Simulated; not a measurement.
Isolated molecules relaxed with PBE0-D4/def2-TZVP; ΔE leaves out vibrations. CBS: MP2 limit from def2 TZ/QZ plus the TZ coupled-cluster correction, frozen cores. This one scheme is used for every species. DFT in def2-TZVPP. One conformer a species, not always the lowest.

Reaction (hydrogenolysis of a B–N bond): `NBOCF` + H₂ → `BOCF` + NH₃

Is it downhill or uphill in electronic energy at CCSD(T)/CBS, and by how much? (Best estimate.)

The program gave: Uphill: ΔE = +24.1 kcal/mol.

What do these levels give: ωB97M-V, B2PLYP, HF/def2-TZVPP, SCS-MP2/def2-TZVPP, CCSD/def2-TZVPP, SCS-MP2/def2-QZVPP? (An estimate is asked.)

The program gave: ωB97M-V 25.2, B2PLYP 24.4, HF/def2-TZVPP 21.3, SCS-MP2/def2-TZVPP 23.9, CCSD/def2-TZVPP 23.3, SCS-MP2/def2-QZVPP 23.9 kcal/mol.

Largest T1 diagnostic among the species: 0.013.

The D4 term adds +1.2 kcal/mol with B3LYP and +0.7 kcal/mol with PBE0; it sums over pairs of atoms, weighted by their polarisabilities, and B3LYP, whose exchange is more repulsive, gets the larger term. In def2-TZVPP, CCSD(T) changes the Hartree–Fock value by +2.7 kcal/mol (the triples alone add +0.7 kcal/mol) and MP2 changes it by +3.9 kcal/mol.

B3LYP here is the variant with VWN-RPA as its local correlation; programs differ in this.

Wall times of runs on species here (2 to 10 atoms): PBE0-D4/def2-TZVPP single point (4 runs), 0.05 to 2.1 s each; CCSD(T)/def2-TZVPP single point (4 runs), 0.1 to 87 s each. They ran on 2 to 4 threads of various AMD EPYC and Arm Neoverse processors (where recorded). Some hosts were shared with other jobs. The program was a development build.
